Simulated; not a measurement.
A nudged elastic band was laid between two geometries of C₄H₁₀AlCl (16 atoms, charge 0, multiplicity 1).

Theory: RKS B3LYP-D4/6-31G.

* movable images: 5
* climbing image: yes
* spring: 5.0 eV/Å²
* optimiser: quadratic models (default)
* start path: through a guess of the saddle point
* force threshold: 0.03 eV/Å
* iteration limit: 37
* end points: relaxed

Image 0:

```xyz
16
Properties=species:S:1:pos:R:3
C 0.794 -2.437 0.620
Al 1.277 -0.657 -0.090
C 0.045 0.933 0.049
C -0.205 1.508 -1.366
C -1.214 0.565 0.779
Cl -2.380 2.099 1.079
H -0.291 -2.587 0.671
H 1.226 -3.242 0.013
H 1.187 -2.561 1.640
H 2.682 -0.387 -0.825
H 0.596 1.685 0.638
H 0.736 1.756 -1.870
H -0.808 2.421 -1.309
H -0.752 0.798 -2.001
H -1.054 0.199 1.792
H -1.863 -0.114 0.224
```

Image 6:

```xyz
16
Properties=species:S:1:pos:R:3
C 0.650 -1.996 0.026
Al 0.413 -0.712 1.497
C 0.089 1.338 -0.391
C -0.352 0.807 -1.722
C -0.710 1.482 0.691
Cl -1.423 -1.067 2.744
H -0.254 -2.092 -0.586
H 1.488 -1.725 -0.628
H 0.865 -2.990 0.442
H 1.584 0.054 2.268
H 1.129 1.658 -0.321
H 0.290 -0.014 -2.060
H -0.281 1.600 -2.479
H -1.387 0.452 -1.694
H -1.762 1.216 0.660
H -0.362 1.967 1.598
```

(1) What changes between the two ends?

(2) What energy profile does the band end with?

(3) What is the geometry of the highest image?

(4) What are the harmonic wavenumbers there?

The band took 23 iterations and roughly 14 core-minutes.

Answers

(1) Bonds broken: Al2–C3, C5–Cl6. Bonds formed: Al2–Cl6. The dihedral C4–C3–C5–H15 goes from -178 to 0°.C4H10AlCl becomes C3H6 + CH4AlCl.

(2) The run converged. The highest image is number 3 of 0 to 6, 8.1 kcal/mol above the first end and 42.7 kcal/mol above the last; the last end lies 34.6 kcal/mol below the first. A vibrational analysis at the climbing image gives one clearly imaginary mode, 122i cm⁻¹: a first-order saddle point. The orbitals stay closed-shell, which can raise the energy where a bond breaks towards radicals; this wasn't checked here. Limits of this set-up: no polarisation functions.

```json
{"image": "0", "path coordinate (Å)": "0.00", "energy (kcal/mol)": "0.0", "Al2–C3 (Å)": "2.02", "C5–Cl6 (Å)": "1.95", "Al2–Cl6 (Å)": "4.73", "dihedral C4–C3–C5–H15 (°)": "-178"}
{"image": "1", "path coordinate (Å)": "1.52", "energy (kcal/mol)": "0.1", "Al2–C3 (Å)": "2.02", "C5–Cl6 (Å)": "1.95", "Al2–Cl6 (Å)": "4.74", "dihedral C4–C3–C5–H15 (°)": "-176"}
{"image": "2", "path coordinate (Å)": "3.03", "energy (kcal/mol)": "2.6", "Al2–C3 (Å)": "2.02", "C5–Cl6 (Å)": "1.95", "Al2–Cl6 (Å)": "4.66", "dihedral C4–C3–C5–H15 (°)": "-154"}
{"image": "3", "path coordinate (Å)": "4.55", "energy (kcal/mol)": "8.1", "Al2–C3 (Å)": "2.01", "C5–Cl6 (Å)": "1.92", "Al2–Cl6 (Å)": "4.31", "dihedral C4–C3–C5–H15 (°)": "-108"}
{"image": "4", "path coordinate (Å)": "6.95", "energy (kcal/mol)": "2.0", "Al2–C3 (Å)": "2.02", "C5–Cl6 (Å)": "1.92", "Al2–Cl6 (Å)": "3.59", "dihedral C4–C3–C5–H15 (°)": "-48"}
{"image": "5", "path coordinate (Å)": "9.35", "energy (kcal/mol)": "-20.1", "Al2–C3 (Å)": "2.56", "C5–Cl6 (Å)": "2.90", "Al2–Cl6 (Å)": "2.31", "dihedral C4–C3–C5–H15 (°)": "0"}
{"image": "6", "path coordinate (Å)": "11.75", "energy (kcal/mol)": "-34.6", "Al2–C3 (Å)": "2.81", "C5–Cl6 (Å)": "3.35", "Al2–Cl6 (Å)": "2.25", "dihedral C4–C3–C5–H15 (°)": "0"}
```

(3) 
```xyz
16
Properties=species:S:1:pos:R:3
C 0.537 -2.366 0.184
Al 1.374 -0.576 0.203
C 0.173 1.030 0.155
C -0.185 1.244 -1.343
C -1.026 0.893 1.118
Cl -2.738 0.727 0.266
H -0.556 -2.309 0.251
H 0.786 -2.893 -0.749
H 0.899 -2.999 1.005
H 2.973 -0.386 0.170
H 0.728 1.925 0.472
H 0.726 1.420 -1.932
H -0.836 2.115 -1.482
H -0.711 0.384 -1.769
H -1.152 1.770 1.755
H -1.014 -0.003 1.741
```

(4) 122i, 26, 47, 85, 148, 240, 256, 275, 414, 429, 541, 570, 642, 682, 730, 812, 866, 913, 997, 1059, 1117, 1187, 1259, 1317, 1328, 1366, 1461, 1500, 1502, 1535, 1537, 1554, 1847, 3026, 3028, 3033, 3098, 3099, 3102, 3121, 3127, 3165 cm⁻¹.

Run time: 14 min on 1 thread of Arm Neoverse V1, with other jobs on the host, peak memory 0.22 GiB.
